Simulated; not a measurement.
Reaction (redistribution): `COBCCl` + `C[SiH2]C1[SiH2][SiH2]1` → `C[SiH2]BCCl` + `COC1[SiH2][SiH2]1`

Isolated molecules relaxed with PBE0-D4/def2-TZVP; ΔE leaves out vibrations. CCSD(T)/CBS adds triple-zeta CCSD(T) − MP2 to the extrapolated MP2 energy (def2 sets, frozen cores). DFT in def2-TZVPP. One conformer a species, not always the lowest. Close contacts that the SMILES don't draw, and that count in the energies: H···Si 1.62 Å in `C[SiH2]C1[SiH2][SiH2]1`; Cl···B 2.17 Å in `C[SiH2]BCCl`.

```tsv
level	ΔE (kcal/mol)	difference from CCSD(T)/CBS
PBE-D4	54.8	-5.5
B2PLYP	60.2	-0.1
PBE	54.1	-6.2
r2SCAN	56.5	-3.8
PBE0	56.1	-4.2
MP2/def2-TZVPP	61.9	1.6
HF/def2-QZVPP	63.1	2.8
SCS-MP2/def2-QZVPP	61.5	1.2
HF/CBS(def2)	63.2	2.9
MP2/CBS(def2)	61.7	1.4
CCSD(T)/CBS	60.3	0
```

Largest T1 diagnostic among the species: 0.014.

From PBE to PBE0 (25 % exact exchange), in def2-TZVPP and without D4, ΔE moves by +2.0 kcal/mol. In def2-TZVPP, CCSD(T) changes the Hartree–Fock value by −2.3 kcal/mol (the triples alone add −0.7 kcal/mol) and MP2 changes it by −0.9 kcal/mol.

CCSD(T)/CBS has its own doubt, a few kJ/mol and more with outer-core shells, so smaller differences from it don't rank the levels.

Wall-clock times of runs on species here (11 to 15 atoms): PBE0-D4/def2-TZVPP single point (4 runs), 2.2 to 4 s each on 2 to 4 threads, plus one NVIDIA H100 GPU for one of the runs; PBE0-D4/def2-TZVP vibrational analysis, 3 min on 4 threads. They ran on various AMD EPYC, Arm Neoverse and Intel Xeon processors. The hosts and some GPUs were shared with other jobs. The program was a development build.
